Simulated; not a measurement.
Input (B3LYP-D3(BJ)/def2-TZVP):

Input:
```yaml
crystal:
  periodic: [false, false, false]
  atoms:
    - {symbol: N, position_ang: [-0.00000000, -0.00000000, -1.09461280]}
    - {symbol: P, position_ang: [0.00000000, 0.00000000, 0.38888267]}
    - {symbol: H, position_ang: [0.00000000, 0.00000000, 1.82904963]}
basis:
  gaussian:
    orbitals: def2-TZVP
hamiltonian:
  xc: b3lyp
  dispersion: d3bj
total_charge: 1
phonons: {temperatures: {t_min: 298.15, t_max: 298.15, t_step: 100}}
```

Output:

```
WARN dft: RAYON_NUM_THREADS=1 ignored (pool sized by the plan → 1); use --threads N
Functional definition: B3LYP
integrals: 0.01 GiB planned
481 factors; their error is unknown
mean field: 0.15 GiB planned
mean field evaluation 1: about -10753.9244 eV, gradient 1.1e2 eV
mean field evaluation 2: about -10603.0540 eV, gradient 1.9e2 eV
mean field evaluation 4: about -10783.2350 eV, gradient 8.0e0 eV
mean field evaluation 8: about -10783.3857 eV, gradient 1.1e-1 eV
mean field evaluation 16: about -10783.3960 eV, gradient 4.8e-5 eV
mean field -10783.39604960 eV, -396.2824955743 hartree, gradient 4.8e-5 eV, S^2 0.000000; 0 other end points of the search recorded, 0 dependent functions left out
the calculation of the forces begins
reference -10783.39622941 eV, -396.2825021823 hartree; 11, 11 occupied and 63, 63 virtual orbitals, 481 factors
these checks for a lower state are left out or cut short: stability, starts, cluster_reference, orbital_swaps, neighbouring_geometries, increment
integrals: 0.01 GiB planned
481 factors; their error is unknown
mean field: 0.15 GiB planned
mean field -10783.39604971 eV, -396.2824955784 hartree, gradient 8.3e-7 eV, S^2 0.000000; 0 other end points of the search recorded, 0 dependent functions left out
the calculation of the forces begins
reference -10783.39622952 eV, -396.2825021864 hartree; 11, 11 occupied and 63, 63 virtual orbitals, 481 factors
these checks for a lower state are left out or cut short: stability, starts, cluster_reference, orbital_swaps, neighbouring_geometries, increment
integrals: 0.01 GiB planned
481 factors; their error is unknown
mean field: 0.15 GiB planned
mean field evaluation 32: about -10783.3960 eV, gradient 8.3e-7 eV
mean field -10783.39604971 eV, -396.2824955784 hartree, gradient 8.3e-7 eV, S^2 0.000000; 0 other end points of the search recorded, 0 dependent functions left out
the calculation of the forces begins
reference -10783.39622952 eV, -396.2825021864 hartree; 11, 11 occupied and 63, 63 virtual orbitals, 481 factors
these checks for a lower state are left out or cut short: stability, starts, cluster_reference, orbital_swaps, neighbouring_geometries, increment
integrals: 0.01 GiB planned
481 factors; their error is unknown
mean field: 0.15 GiB planned
mean field -10783.39604971 eV, -396.2824955784 hartree, gradient 8.3e-7 eV, S^2 0.000000; 0 other end points of the search recorded, 0 dependent functions left out
the calculation of the forces begins
reference -10783.39622952 eV, -396.2825021864 hartree; 11, 11 occupied and 63, 63 virtual orbitals, 481 factors
these checks for a lower state are left out or cut short: stability, starts, cluster_reference, orbital_swaps, neighbouring_geometries, increment
integrals: 0.01 GiB planned
481 factors; their error is unknown
mean field: 0.15 GiB planned
mean field -10783.39604971 eV, -396.2824955784 hartree, gradient 8.3e-7 eV, S^2 0.000000; 0 other end points of the search recorded, 0 dependent functions left out
the calculation of the forces begins
reference -10783.39622952 eV, -396.2825021864 hartree; 11, 11 occupied and 63, 63 virtual orbitals, 481 factors
these checks for a lower state are left out or cut short: stability, starts, cluster_reference, orbital_swaps, neighbouring_geometries, increment
integrals: 0.01 GiB planned
481 factors; their error is unknown
mean field: 0.15 GiB planned
mean field -10783.39582276 eV, -396.2824872383 hartree, gradient 8.3e-7 eV, S^2 0.000000; 0 other end points of the search recorded, 0 dependent functions left out
the calculation of the forces begins
reference -10783.39600262 eV, -396.2824938478 hartree; 11, 11 occupied and 63, 63 virtual orbitals, 481 factors
these checks for a lower state are left out or cut short: stability, starts, cluster_reference, orbital_swaps, neighbouring_geometries, increment
integrals: 0.01 GiB planned
481 factors; their error is unknown
mean field: 0.15 GiB planned
mean field evaluation 64: about -10783.3959 eV, gradient 8.3e-7 eV
mean field -10783.39585140 eV, -396.2824882906 hartree, gradient 8.2e-7 eV, S^2 0.000000; 0 other end points of the search recorded, 0 dependent functions left out
the calculation of the forces begins
reference -10783.39603117 eV, -396.2824948971 hartree; 11, 11 occupied and 63, 63 virtual orbitals, 481 factors
these checks for a lower state are left out or cut short: stability, starts, cluster_reference, orbital_swaps, neighbouring_geometries, increment
integrals: 0.01 GiB planned
481 factors; their error is unknown
mean field: 0.15 GiB planned
mean field -10783.39605004 eV, -396.2824955905 hartree, gradient 8.3e-7 eV, S^2 0.000000; 0 other end points of the search recorded, 0 dependent functions left out
the calculation of the forces begins
reference -10783.39622985 eV, -396.2825021985 hartree; 11, 11 occupied and 63, 63 virtual orbitals, 481 factors
these checks for a lower state are left out or cut short: stability, starts, cluster_reference, orbital_swaps, neighbouring_geometries, increment
integrals: 0.01 GiB planned
481 factors; their error is unknown
mean field: 0.15 GiB planned
mean field -10783.39605004 eV, -396.2824955905 hartree, gradient 8.3e-7 eV, S^2 0.000000; 0 other end points of the search recorded, 0 dependent functions left out
the calculation of the forces begins
reference -10783.39622985 eV, -396.2825021985 hartree; 11, 11 occupied and 63, 63 virtual orbitals, 481 factors
these checks for a lower state are left out or cut short: stability, starts, cluster_reference, orbital_swaps, neighbouring_geometries, increment
integrals: 0.01 GiB planned
481 factors; their error is unknown
mean field: 0.15 GiB planned
mean field -10783.39605004 eV, -396.2824955905 hartree, gradient 8.3e-7 eV, S^2 0.000000; 0 other end points of the search recorded, 0 dependent functions left out
the calculation of the forces begins
reference -10783.39622985 eV, -396.2825021985 hartree; 11, 11 occupied and 63, 63 virtual orbitals, 481 factors
these checks for a lower state are left out or cut short: stability, starts, cluster_reference, orbital_swaps, neighbouring_geometries, increment
integrals: 0.01 GiB planned
481 factors; their error is unknown
mean field: 0.15 GiB planned
mean field evaluation 96: about -10783.3961 eV, gradient 8.3e-7 eV
mean field -10783.39605004 eV, -396.2824955905 hartree, gradient 8.3e-7 eV, S^2 0.000000; 0 other end points of the search recorded, 0 dependent functions left out
the calculation of the forces begins
reference -10783.39622985 eV, -396.2825021985 hartree; 11, 11 occupied and 63, 63 virtual orbitals, 481 factors
these checks for a lower state are left out or cut short: stability, starts, cluster_reference, orbital_swaps, neighbouring_geometries, increment
integrals: 0.01 GiB planned
481 factors; their error is unknown
mean field: 0.15 GiB planned
mean field -10783.39578233 eV, -396.2824857524 hartree, gradient 8.2e-7 eV, S^2 0.000000; 0 other end points of the search recorded, 0 dependent functions left out
the calculation of the forces begins
reference -10783.39596210 eV, -396.2824923587 hartree; 11, 11 occupied and 63, 63 virtual orbitals, 481 factors
these checks for a lower state are left out or cut short: stability, starts, cluster_reference, orbital_swaps, neighbouring_geometries, increment
integrals: 0.01 GiB planned
481 factors; their error is unknown
mean field: 0.15 GiB planned
mean field -10783.39578017 eV, -396.2824856732 hartree, gradient 8.3e-7 eV, S^2 0.000000; 0 other end points of the search recorded, 0 dependent functions left out
the calculation of the forces begins
reference -10783.39596003 eV, -396.2824922830 hartree; 11, 11 occupied and 63, 63 virtual orbitals, 481 factors
these checks for a lower state are left out or cut short: stability, starts, cluster_reference, orbital_swaps, neighbouring_geometries, increment
integrals: 0.01 GiB planned
481 factors; their error is unknown
mean field: 0.15 GiB planned
mean field -10783.39604971 eV, -396.2824955787 hartree, gradient 2.0e-6 eV, S^2 0.000000; 0 other end points of the search recorded, 0 dependent functions left out
the calculation of the forces begins
reference -10783.39622953 eV, -396.2825021867 hartree; 11, 11 occupied and 63, 63 virtual orbitals, 481 factors
these checks for a lower state are left out or cut short: stability, starts, cluster_reference, orbital_swaps, neighbouring_geometries, increment
integrals: 0.01 GiB planned
481 factors; their error is unknown
mean field: 0.15 GiB planned
mean field evaluation 128: about -10783.3960 eV, gradient 2.0e-6 eV
mean field -10783.39604971 eV, -396.2824955787 hartree, gradient 2.0e-6 eV, S^2 0.000000; 0 other end points of the search recorded, 0 dependent functions left out
the calculation of the forces begins
reference -10783.39622953 eV, -396.2825021867 hartree; 11, 11 occupied and 63, 63 virtual orbitals, 481 factors
these checks for a lower state are left out or cut short: stability, starts, cluster_reference, orbital_swaps, neighbouring_geometries, increment
integrals: 0.01 GiB planned
481 factors; their error is unknown
mean field: 0.15 GiB planned
mean field -10783.39604971 eV, -396.2824955787 hartree, gradient 2.0e-6 eV, S^2 0.000000; 0 other end points of the search recorded, 0 dependent functions left out
the calculation of the forces begins
reference -10783.39622953 eV, -396.2825021867 hartree; 11, 11 occupied and 63, 63 virtual orbitals, 481 factors
these checks for a lower state are left out or cut short: stability, starts, cluster_reference, orbital_swaps, neighbouring_geometries, increment
integrals: 0.01 GiB planned
481 factors; their error is unknown
mean field: 0.15 GiB planned
mean field -10783.39604971 eV, -396.2824955787 hartree, gradient 2.0e-6 eV, S^2 0.000000; 0 other end points of the search recorded, 0 dependent functions left out
the calculation of the forces begins
reference -10783.39622953 eV, -396.2825021867 hartree; 11, 11 occupied and 63, 63 virtual orbitals, 481 factors
these checks for a lower state are left out or cut short: stability, starts, cluster_reference, orbital_swaps, neighbouring_geometries, increment
integrals: 0.01 GiB planned
481 factors; their error is unknown
mean field: 0.15 GiB planned
mean field -10783.39600707 eV, -396.2824940116 hartree, gradient 1.0e-6 eV, S^2 0.000000; 0 other end points of the search recorded, 0 dependent functions left out
the calculation of the forces begins
reference -10783.39618689 eV, -396.2825006199 hartree; 11, 11 occupied and 63, 63 virtual orbitals, 481 factors
these checks for a lower state are left out or cut short: stability, starts, cluster_reference, orbital_swaps, neighbouring_geometries, increment
integrals: 0.01 GiB planned
481 factors; their error is unknown
mean field: 0.15 GiB planned
mean field -10783.39598061 eV, -396.2824930392 hartree, gradient 6.2e-7 eV, S^2 0.000000; 0 other end points of the search recorded, 0 dependent functions left out
the calculation of the forces begins
reference -10783.39616042 eV, -396.2824996469 hartree; 11, 11 occupied and 63, 63 virtual orbitals, 481 factors
WARN: phonons: modes at or below zero, which the zero-point energy, F, S and C_V leave out: 2, the lowest at -108.48 cm⁻¹ …
Total energy: -10783.46408018 eV, -396.2849956522 hartree
Atom 0 at    -0.000000    -0.000000    -1.094613 Å, force     0.000000     0.000000    -0.000092 eV/Å
Atom 1 at     0.000000     0.000000     0.388883 Å, force    -0.000000    -0.000000    -0.000342 eV/Å
Atom 2 at     0.000000     0.000000     1.829050 Å, force     0.000000     0.000000     0.000434 eV/Å
Dipole moment:    -0.000000     0.000000     0.993113 e Å
Vibrations: -108.48 -108.48 1373.67 2236.32 cm⁻¹, zero-point energy 0.223791 eV
```
